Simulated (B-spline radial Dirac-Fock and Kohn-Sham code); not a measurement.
Level of theory: Dirac-Fock (average of configuration) total-energy differences with a finite nucleus, the Breit interaction including its frequency dependence, and self-energy and vacuum-polarisation corrections; a radial B-spline solver. Free neutral atoms.

Question: Order these X-ray lines by photon energy, lowest first.
A. Ac Lα2
B. Cm Lℓ
C. Mn Kβ3
D. Lu Lγ2
E. Po Lβ1
F. Pa Lℓ

Answer: C (6486.4 eV), D (10459.2 eV), F (11358.3 eV), A (12498.6 eV), B (12624.3 eV), E (13442.7 eV).

Values without a named source are computed, but for edge energies of neutral atoms, which are taken from tables.
